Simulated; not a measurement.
Reaction (cleavage of the Si–Ge bond): `Cl[SiH2][GeH3]` + `CN[SiH2]F` → `CN([SiH2]F)[SiH2]Cl` + GeH₄

Gas-phase electronic energies from the program, PBE0-D4/def2-TZVP geometries. CBS: MP2 limit from def2 TZ/QZ plus the TZ coupled-cluster correction, frozen cores. Functionals use def2-TZVPP. For Ge outer-core shells are correlated without core-valence functions, which leaves a few kJ/mol of doubt a bond. Scalar relativity is left out up to krypton. One conformer a species, not always the lowest.

CCSD(T)/CBS gives -53.4 kJ/mol.

(1) Another level gave -37.1 kJ/mol. Which?
A. HF/def2-TZVPP
B. r2SCAN/def2-TZVPP
C. PBE0/def2-TZVPP
D. PBE0-D4/def2-TZVPP

Largest T1 diagnostic among the species: 0.012.

## Answers

(1) C. PBE0 -37.1, HF/def2-TZVPP -55.5, PBE0-D4 -42.6, r2SCAN -47.1 kJ/mol.

The D4 term adds −9.8 kJ/mol with B3LYP and −5.5 kJ/mol with PBE0; it sums over pairs of atoms, weighted by their polarisabilities, and B3LYP, whose exchange is more repulsive, gets the larger term. From PBE to PBE0 (25 % exact exchange), in def2-TZVPP and without D4, ΔE moves by −5.1 kJ/mol.

B3LYP here is the variant with VWN-RPA as its local correlation; programs differ in this.

CCSD(T)/CBS has its own doubt, a few kJ/mol and more with outer-core shells, so smaller differences from it don't rank the levels.

Wall times of runs on species here (5 to 13 atoms): PBE0-D4/def2-TZVPP single point (4 runs), 0.7 to 7 s each on 2 threads, plus one NVIDIA H100 GPU for one of the runs; PBE0-D4/def2-TZVP vibrational analysis (3 runs), 17 s to 3.2 min each on 2 threads. The processor was AMD EPYC 7R13 (where recorded). Some hosts and some GPUs were shared, so the times are rough. The program was a development build.
